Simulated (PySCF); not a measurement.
## Correlation energy of Cm²⁺ (curium, charge +2)

[Rn] 5f8, high-spin 7F determinant. Computed with PySCF 2.14 in cc-pVTZ-X2C (11s10p8d6f3g1h, 161 functions), with scalar relativity by spin-free X2C-1e. Frozen: [Kr] 4d10 4f14; 34 electrons correlated.

MP2 pair energies summed by pair of shells (mhartree):

| pair | energy | share (%) |
| --- | --- | --- |
| 5d-5f | -281.45 | 19.1 |
| 5f-6p | -267.17 | 18.1 |
| 5f-5f | -196.90 | 13.3 |
| 5d-5d | -161.11 | 10.9 |
| 5d-6p | -119.13 | 8.1 |
| 6p-6p | -110.45 | 7.5 |
| 5p-5d | -82.43 | 5.6 |
| 5f-6s | -53.72 | 3.6 |
| 5p-5f | -43.82 | 3.0 |
| 5d-6s | -42.38 | 2.9 |
| 6s-6p | -33.11 | 2.2 |
| 5p-5p | -19.81 | 1.3 |
| 5s-5d | -15.24 | 1.0 |
| 5p-6p | -14.48 | 1.0 |
| 5s-5p | -10.15 | 0.7 |
| 5p-6s | -8.92 | 0.6 |
| 5s-5f | -6.81 | 0.5 |
| 6s-6s | -5.19 | 0.4 |
| 5s-5s | -1.70 | 0.1 |
| 5s-6p | -1.65 | 0.1 |
| 5s-6s | -0.80 | 0.1 |

Total MP2 correlation energy: -1476.4 mhartree.

Same-spin part -577.38 and opposite-spin part -899.05 mhartree; SCS-MP2 scales them by 1/3 and 6/5 to -1271.3 mhartree.

This basis was not built for core-valence correlation, so the inner-shell part is incomplete.

Run time: the PySCF run behind this took 4.8 s of wall time on 2 threads of Arm Neoverse V2. The host was shared with other jobs, which can slow a run. Work shared with other runs, such as the integrals, isn't counted.
